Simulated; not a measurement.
Cost and result up the ladder for NiCp(allyl) (C8H10Ni) (19 atoms). Charge 0, multiplicity 1. Geometry: PBE0-D4/def2-SVP.

```
atom   x (Å)   y (Å)   z (Å)
 Ni1  -0.034  -0.133  -0.136
  C2  -0.342   1.874   0.275
  C3   1.026   1.590   0.621
  C4   1.021   0.595   1.610
  C5  -0.349   0.250   1.874
  C6  -1.193   1.106   1.113
  H7  -0.664   2.606  -0.463
  H8   1.902   2.050   0.167
  H9   1.892   0.132   2.070
 H10  -0.682  -0.497   2.594
 H11  -2.281   1.118   1.121
 C12  -0.256  -2.077  -0.407
 C13   0.475  -1.452  -1.445
 C14  -0.163  -0.369  -2.094
 H15  -1.335  -2.240  -0.518
 H16   0.251  -2.784   0.256
 H17   1.551  -1.623  -1.559
 H18  -1.236  -0.419  -2.317
 H19   0.417   0.273  -2.763
```

The program on 4 threads of Arm Neoverse N1 on a shared host. Times are rough, and most runs start from the orbitals of an earlier one. ωB97X-V/def2-TZVP serves as the yardstick here, not as an exact answer. Differences are given only for rows in sets of like size (and for xTB, whose basis is part of the method), since another set adds its own error. Binding counts from free atoms at the same level (Ni triplet, C triplet, H doublet; other spins of the atoms weren't run), without zero-point energy or a counterpoise term.

Run but left out: HF/STO-3G (restricted singlet, unstable in another Hartree–Fock run and untested here); MP2/def2-TZVP (restricted singlet, unstable towards broken spin symmetry).

| level | functions | wall time | binding energy per atom (eV) | difference from ωB97X-V/def2-TZVP (eV) |
| --- | --- | --- | --- | --- |
| PBE-D4/def2-SVP | 193 | 6 s | 4.84 | – |
| PBE0-D4/def2-SVP | 193 | 9.5 s | 4.69 | – |
| PBE-D4/def2-TZVP (with forces) | 353 | 15 s | 4.74 | 0.19 |
| PBE-D4/def2-TZVPD | 434 | 20 s | 4.74 | 0.20 |
| PBE0-D4/def2-TZVP | 353 | 23 s | 4.60 | 0.06 |
| r2SCAN-D4/def2-TZVP | 353 | 24 s | 4.62 | 0.08 |
| r2SCANh-D4/def2-TZVP | 353 | 33 s | 4.57 | 0.03 |
| PBE0-D4/def2-TZVPD | 434 | 36 s | 4.60 | 0.06 |
| r2SCAN-D4/def2-TZVPD | 434 | 39 s | 4.62 | 0.08 |
| ωB97X-V/def2-TZVP | 353 | 48 s | 4.54 | 0.00 |
